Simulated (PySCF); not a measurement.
Stepwise substitution at one centre (Sn Cl-OCH3). Isolated molecules, 0 K electronic values unless said otherwise. One relaxed conformer stands for each flexible species; it need not be the lowest. Strings in code marks are SMILES.

The HOMO–LUMO gap from two functionals at the same geometries (PBE0-D3(BJ)/def2-SVP), both in PySCF: PBE-D3(BJ)/def2-TZVP and TPSSh-D3(BJ)/def2-TZVP. 

```csv
species,PBE-D3(BJ)/def2-TZVP (eV)
1 of 4 Cl replaced by OCH3,3.17
"2 of 4 Cl replaced by OCH3 (`[Cl][Sn]([O]C)([O]C)[Cl]` (C–O–Sn–Cl torsion 65°, Cl–Sn–O–C torsion -168°))",3.36
3 of 4 Cl replaced by OCH3,3.57
4 of 4 Cl replaced by OCH3 (`C[O][Sn]([O]C)([O]C)[O]C`),3.69
```

### Question
What does TPSSh-D3(BJ)/def2-TZVP give for each?

### Answer

- 1 of 4 Cl replaced by OCH3: 4.39
- 2 of 4 Cl replaced by OCH3 (`[Cl][Sn]([O]C)([O]C)[Cl]` (C–O–Sn–Cl torsion 65°, Cl–Sn–O–C torsion -168°)): 4.61
- 3 of 4 Cl replaced by OCH3: 4.85
- 4 of 4 Cl replaced by OCH3 (`C[O][Sn]([O]C)([O]C)[O]C`): 5.01
Over these rows, drawn at random from the members with no instability flagged (it was tested for open shells, ions and some series alone), PBE minus TPSSh-D3(BJ): mean -1.27 eV, from -1.32 eV to -1.22 eV.
